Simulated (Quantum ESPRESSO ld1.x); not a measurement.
Species: Es. Configuration: [Rn] 5f10 6d1 7s2 (not the ground configuration). Calculated with ld1.x of Quantum ESPRESSO 7.5: Dirac Kohn-Sham, PBE, spin-unpolarised, spherical densities, point nucleus; open shells fill j = l - 1/2 first.

Unscreened Slater integrals over Kohn-Sham orbitals (hartree). Large and small components are both included. Empty in this configuration: 6d5/2.

F0(6d5/2,6d5/2): 0.26835
F2(6d5/2,6d5/2): 0.12967
F4(6d5/2,6d5/2): 0.082450
F0(6d5/2,6d3/2): 0.28279
F2(6d5/2,6d3/2): 0.13699
G2(6d5/2,6d3/2): 0.13643
G4(6d5/2,6d3/2): 0.087084
F0(6d5/2,7s1/2): 0.25308
G2(6d5/2,7s1/2): 0.11011
F0(6d5/2,5f7/2): 0.35877
F2(6d5/2,5f7/2): 0.091702
F4(6d5/2,5f7/2): 0.044771
G1(6d5/2,5f7/2): 0.048192
G3(6d5/2,5f7/2): 0.035020
G5(6d5/2,5f7/2): 0.026048
F0(6d5/2,5f5/2): 0.35998
F2(6d5/2,5f5/2): 0.088761
F4(6d5/2,5f5/2): 0.042566
G1(6d5/2,5f5/2): 0.043112
G3(6d5/2,5f5/2): 0.032081
G5(6d5/2,5f5/2): 0.024057
F0(6d3/2,6d3/2): 0.29950
F2(6d3/2,6d3/2): 0.14693
F0(6d3/2,7s1/2): 0.26400
G2(6d3/2,7s1/2): 0.10693
F0(6d3/2,5f7/2): 0.39324
F2(6d3/2,5f7/2): 0.11071
G3(6d3/2,5f7/2): 0.045494
G5(6d3/2,5f7/2): 0.033721
F0(6d3/2,5f5/2): 0.39480
F2(6d3/2,5f5/2): 0.10750
G1(6d3/2,5f5/2): 0.057265
G3(6d3/2,5f5/2): 0.041972
F0(7s1/2,7s1/2): 0.24470
F0(7s1/2,5f7/2): 0.31276
G3(7s1/2,5f7/2): 0.015861
F0(7s1/2,5f5/2): 0.31354
G3(7s1/2,5f5/2): 0.014648
F0(5f7/2,5f7/2): 0.80653
F2(5f7/2,5f7/2): 0.39581
F4(5f7/2,5f7/2): 0.25728
F6(5f7/2,5f7/2): 0.18854
F0(5f7/2,5f5/2): 0.81959
F2(5f7/2,5f5/2): 0.40285
F4(5f7/2,5f5/2): 0.26210
G2(5f7/2,5f5/2): 0.40219
G4(5f7/2,5f5/2): 0.26176
G6(5f7/2,5f5/2): 0.19194
F0(5f5/2,5f5/2): 0.83323
F2(5f5/2,5f5/2): 0.41057
F4(5f5/2,5f5/2): 0.26748

Time and hardware: the calculation behind this took 0.97 s (wall time) on one thread (processor not recorded).
